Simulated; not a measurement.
The numbers below are computed, except where a source is named.
All-electron atom: Sg13+ in [Rn] 5f7. Code: a radial shooting solver on a logarithmic mesh with Libxc functionals. Model: scalar-relativistic Kohn-Sham, BP86, spin-polarised, spherical densities, point nucleus; open shells are filled with parallel spins first (spin-orbit coupling, left out, can overturn this in heavy ions).

Local quantities along the radius. ELF = 1/(1 + alpha^2) is the electron localisation function; alpha = (tau - tau_W)/tau_unif compares the Pauli kinetic energy density with that of the uniform gas (summed over spins); 4 pi r^2 rho is in e/bohr; s = |grad rho|/(2 (3 pi^2)^(1/3) rho^(4/3)) is the reduced gradient; r v_xc is r times the local exchange-correlation potential of spin up (hartree bohr). tau is taken from the large components.

| r (bohr) | ELF | alpha | 4 pi r^2 rho | s | r v_xc |
|---|---|---|---|---|---|
| 0.0007237 | 1.000 | 0.01448 | 35.49 | 1.141 | -0.1755 |
| 0.0009576 | 1.000 | 0.01757 | 48.02 | 0.9943 | -0.1984 |
| 0.001277 | 1.000 | 0.02211 | 64.38 | 0.8808 | -0.2274 |
| 0.00169 | 0.999 | 0.02878 | 83.68 | 0.8014 | -0.2611 |
| 0.002254 | 0.998 | 0.03978 | 106.3 | 0.7477 | -0.3012 |
| 0.002982 | 0.997 | 0.05817 | 128.9 | 0.7207 | -0.3444 |
| 0.003946 | 0.992 | 0.09218 | 148.5 | 0.7174 | -0.3894 |
| 0.005263 | 0.974 | 0.1636 | 160.9 | 0.7367 | -0.4338 |
| 0.006963 | 0.909 | 0.3159 | 161.3 | 0.7686 | -0.4706 |
| 0.009213 | 0.706 | 0.6456 | 151.0 | 0.7793 | -0.4981 |
| 0.01229 | 0.413 | 1.193 | 139.2 | 0.6808 | -0.5213 |
| 0.01626 | 0.341 | 1.389 | 143.3 | 0.4483 | -0.5599 |
| 0.02151 | 0.523 | 0.9542 | 172.5 | 0.2912 | -0.6680 |
| 0.02869 | 0.729 | 0.6102 | 210.0 | 0.3203 | -0.8076 |
| 0.03796 | 0.716 | 0.6299 | 214.7 | 0.4313 | -0.8842 |
| 0.05063 | 0.449 | 1.108 | 183.0 | 0.4632 | -0.8920 |
| 0.067 | 0.377 | 1.286 | 177.0 | 0.2539 | -0.9451 |
| 0.08864 | 0.643 | 0.7455 | 211.0 | 0.2219 | -1.172 |
| 0.1182 | 0.639 | 0.7515 | 195.7 | 0.3937 | -1.250 |
| 0.1564 | 0.333 | 1.416 | 144.4 | 0.3422 | -1.175 |
| 0.207 | 0.561 | 0.8839 | 157.8 | 0.1609 | -1.410 |
| 0.2761 | 0.692 | 0.6675 | 146.0 | 0.3751 | -1.524 |
| 0.3653 | 0.355 | 1.349 | 79.84 | 0.5086 | -1.295 |
| 0.4833 | 0.491 | 1.018 | 61.81 | 0.2495 | -1.406 |
| 0.6446 | 0.613 | 0.7946 | 51.11 | 0.4106 | -1.534 |
| 0.8529 | 0.461 | 1.080 | 29.72 | 0.5199 | -1.417 |
| 1.138 | 0.594 | 0.8261 | 15.45 | 0.7056 | -1.251 |
| 1.505 | 0.565 | 0.8773 | 4.681 | 1.555 | -0.8979 |
| 1.991 | 0.137 | 2.511 | 0.4913 | 4.678 | -0.4076 |
| 2.656 | 0.002 | 22.73 | 0.01125 | 21.93 | -0.2810 |

On this mesh the ELF has minima near r = 0.016, 0.058, 0.16, 0.42, 0.85 bohr, which separate the shells, and maxima near 0.033 (0.75), 0.10 (0.70), 0.24 (0.69), 0.56 (0.63), 1.3 (0.63).

The run behind this needed 0.34 s on one thread of Arm Neoverse V2. The host was shared, so the time is rough.
